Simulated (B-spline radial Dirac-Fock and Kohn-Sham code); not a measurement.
ΔSCF core binding energies without Breit or QED terms, calculated with a radial atomic solver.

A sound run for einsteinium as Es²⁺, configuration [Rn] 5f11: The ground state converged in 11 iterations, with total energy -33952.15430 Ha, virial ratio 1.78306 and highest orbital energy -25.02 eV. ΔSCF binding energies: K (1s) 139368.5 eV, L3 (2p3/2) 20477.3 eV, M5 (3d5/2) 4398.1 eV.

A second run, with one unsound setting: The ground state converged in 12 iterations, with total energy -53771.58734 Ha, virial ratio 1.17888 and highest orbital energy -17.92 eV. ΔSCF binding energies: K (1s) 96409.4 eV, L3 (2p3/2) 20815.9 eV, M5 (3d5/2) 4067.4 eV.

```
iter   energy (Ha)        error
   1   -53630.19541459  6.89e+01
   2   -53722.19233371  2.45e+00
   3   -53768.67912017  1.05e+00
   4   -53771.41594168  5.04e-01
   5   -53771.55065413  7.29e-02
   6   -53771.57611898  2.32e-02
   7   -53771.58048728  1.66e-02
   8   -53771.58733323  7.08e-04
   9   -53771.58734238  2.14e-04
  12   -53771.58734318  2.60e-07
```

Q: Which fault fits the second run best?
A. speed of light below Z
B. spline order too low
C. too few iterations
D. damping too heavy

A: A. The input had c_factor = 0.5828: c_factor makes c so small that Zα exceeds 1, so any numbers that come out have no meaning.
